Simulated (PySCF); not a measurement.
Stepwise substitution at one centre (Ga OCH3-C2H5). Isolated molecules, 0 K electronic values unless said otherwise. One relaxed conformer stands for each flexible species; it need not be the lowest. Strings in code marks are SMILES.

Computed with PySCF 2.14.0 with ωB97X-D3(BJ)/def2-TZVP // PBE0-D3(BJ)/def2-SVP. Excitations are Tamm–Dancoff values on a coarser integration grid. The basis has no diffuse functions, so Rydberg states are missing or too high.

```json
[
 {"species": "0 of 3 OCH3 replaced by C2H5 (`C[O][Ga]([O]C)[O]C`)", "HOMO–LUMO gap (eV)": "___", "S1 excitation (TDA) (eV)": "6.25"},
 {"species": "1 of 3 OCH3 replaced by C2H5", "HOMO–LUMO gap (eV)": "11.76", "S1 excitation (TDA) (eV)": "6.65"},
 {"species": "2 of 3 OCH3 replaced by C2H5", "HOMO–LUMO gap (eV)": "10.95", "S1 excitation (TDA) (eV)": "___"},
 {"species": "3 of 3 OCH3 replaced by C2H5 (`C[CH2][Ga]([CH2]C)[CH2]C`)", "HOMO–LUMO gap (eV)": "10.58", "S1 excitation (TDA) (eV)": "5.21"}
]
```

Problem. Complete the blanks.

Solution. 
- 0 of 3 OCH3 replaced by C2H5 (`C[O][Ga]([O]C)[O]C`), HOMO–LUMO gap (eV): 11.77
- 2 of 3 OCH3 replaced by C2H5, S1 excitation (TDA) (eV): 5.61
